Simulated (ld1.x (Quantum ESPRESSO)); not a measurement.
PBE PAW dataset for plutonium (Pu), scalar-relativistic all-electron reference.

ld1.x (Quantum ESPRESSO) 7.5 was run on this input:

```
&input
   title='Pu', zed=94., rel=1, dft='PBE', iswitch=3,
   config='[Rn] 5f6 6d0 7s1 7p0',
   nld=4, rlderiv=3.90, eminld=-6.0, emaxld=5.0, deld=0.02
 /
 &inputp
   pseudotype=3, lpaw=.true., tm=.true., lloc=-1, rcloc=1.95,
   nlcc=.true., new_core_ps=.true.,
   which_augfun='PSQ', rmatch_augfun=0.55,
   file_pseudopw='Pu.UPF', file_wfcaegen='ae.wfc', file_wfcncgen='nc.wfc', file_beta='beta', file_chi='chi', file_wfcusgen='us.wfc'
 /
8
6S  1  0   2.00   0.00  1.80  1.85  0.0
7S  2  0   1.00   0.00  1.80  1.85  0.0
6P  2  1   6.00   0.00  0.65  0.80  0.0
7P  3  1   0.00   0.00  0.65  0.80  0.0
6D  3  2   0.00   0.00  3.05  3.60  0.0
6D  3  2   0.00  -0.10  3.05  3.60  0.0
5F  4  3   6.00   0.00  1.25  1.65  0.0
5F  4  3   0.00   1.30  1.25  1.65  0.0
 &test
   configts(1)='5f6 6s2 6p6 6d0 7s1 7p0'
 /
```

Command:

```bash
ld1.x < Pu.in > Pu.out
```

Resulting log (shortened: banner, matrices, multipoles, cross overlaps and the repeated all-electron block are left out):

```
[... start of the log left out ...]
     s(5F/5F) =  1.000000  <r> =   1.4113  <r2> =    2.5371  r(max) =   0.9942
     s(6D/6D) =  1.000000  <r> =   3.0840  <r2> =   11.2068  r(max) =   2.3554
     s(7S/7S) =  1.000000  <r> =   3.7715  <r2> =   15.9549  r(max) =   3.3009
     s(7P/7P) =  1.000000  <r> =   5.1540  <r2> =   29.7711  r(max) =   4.5118

     ------------------------ End of All-electron run ------------------------

     --------------------- Generating PAW atomic setup --------------------

      Generating local potential from pseudized AE potential:
      Matching radius rcloc =   1.9500

      Local pseudo, rcloc= 1.928 Estimated cut-off energy=     6.62 Ry

      Computing core charge for nlcc:

       r > 1.03 : true rho core
      Core charge pseudized with two Bessel functions
      Integrated core pseudo-charge :  29.46
      Wfc-us  6S rcutus= 1.834  Estimated cut-off energy=    15.54 Ry
      Wfc-us  7S rcutus= 1.834  Estimated cut-off energy=    27.44 Ry
      Wfc-us  6P rcutus= 0.804  Estimated cut-off energy=   165.40 Ry
      Wfc-us  7P rcutus= 0.804  Estimated cut-off energy=   171.63 Ry
      Wfc-us  6D rcutus= 3.603  Estimated cut-off energy=     8.92 Ry
      Wfc-us  6D rcutus= 3.603  Estimated cut-off energy=    11.99 Ry
      Wfc-us  5F rcutus= 1.660  Estimated cut-off energy=    57.25 Ry
      Wfc-us  5F rcutus= 1.660  Estimated cut-off energy=    82.86 Ry

     Required augmentation: PSQ   radius:    0.550000

 %%%%%%%%%%%%%%%%%%%%%%%%%%%%%%%%%%%%%%%%%%%%%%%%%%%%%%%%%%%%%%%%%%%%%%%%%%%%%%
     Error in routine find_q (1):
     too many iterations
 %%%%%%%%%%%%%%%%%%%%%%%%%%%%%%%%%%%%%%%%%%%%%%%%%%%%%%%%%%%%%%%%%%%%%%%%%%%%%%

     stopping ...
```

The run stopped because no Bessel wave vectors were found for the pseudised augmentation function at its matching radius.

The run took about 0.19 s on one core of a shared server CPU.
